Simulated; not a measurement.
The numbers below are computed, except where a source is named.
Cd3+, 45 electrons, occupied as [Kr] 4d9.

Code: a radial shooting solver on a logarithmic mesh with Libxc functionals. Model: scalar-relativistic Kohn-Sham, LDA (Slater exchange, Perdew-Wang correlation), spin-polarised, spherical densities, point nucleus; open shells are filled with parallel spins first (spin-orbit coupling, left out, can overturn this in heavy ions).

Energy parts (hartree):
total: -5587.21483
kinetic: 5812.56570
electron-nucleus: -13455.33705
Hartree: 2203.68083
exchange-correlation: -148.12431

Orbitals (lengths in bohr, moments of r in powers of bohr):
orbital  occ.  eigenvalue (hartree)     <r^2>      <r^4>
1s up       1             -974.9504  0.001252  4.077e-06
1s down     1             -974.9502  0.001252  4.077e-06
2s up       1             -145.9140   0.02047  0.0007196
2s down     1             -145.9060   0.02047  0.0007196
2p up       3             -131.1473   0.01612  0.0005156
2p down     3             -131.1410   0.01612  0.0005156
3s up       1             -28.25836    0.1474    0.03324
3s down     1             -28.25283    0.1473    0.03322
3p up       3             -23.41457    0.1484    0.03537
3p down     3             -23.40858    0.1484    0.03534
3d up       5             -15.81114    0.1335    0.03323
3d down     5             -15.80325    0.1335    0.03319
4s up       1              -5.21093    0.8677      1.127
4s down     1              -5.18262    0.8675      1.127
4p up       3              -3.77521     1.036      1.675
4p down     3              -3.74663     1.037      1.679
4d up       5              -1.70561     1.694      5.149
4d down     4              -1.67878     1.707      5.248
4f up       0              -0.34261     20.87      738.9
4f down     0              -0.33942     21.58      783.1
5s up       0              -1.20309     5.639      46.31
5s down     0              -1.19117     5.699      47.33
5p up       0              -0.89787     7.685      87.09
5p down     0              -0.88940     7.782      89.33
5d up       0              -0.51144     15.58      364.5
5d down     0              -0.50792     15.80      374.4

The highest occupied level is 4d down at -45.682 eV. Summed over all electrons, <r^2> = 25.91 bohr^2, which gives a Langevin (diamagnetic) susceptibility term of -20.5 x 10^-6 cm^3/mol. The density falls to 0.001 e/bohr^3 at r = 3.03 bohr. Spin moment in Bohr magnetons: 1. For comparison, the ionisation energy in NIST's Atomic Spectra Database is 51 eV (theoretical). In exact Kohn-Sham theory the highest level is minus the ionisation energy, but local and semilocal functionals leave it too shallow, through self-interaction and a potential that decays too fast; potentials with the right tail come closer.

Cost: the run behind this took 0.22 s (wall time) on one thread (processor not recorded).
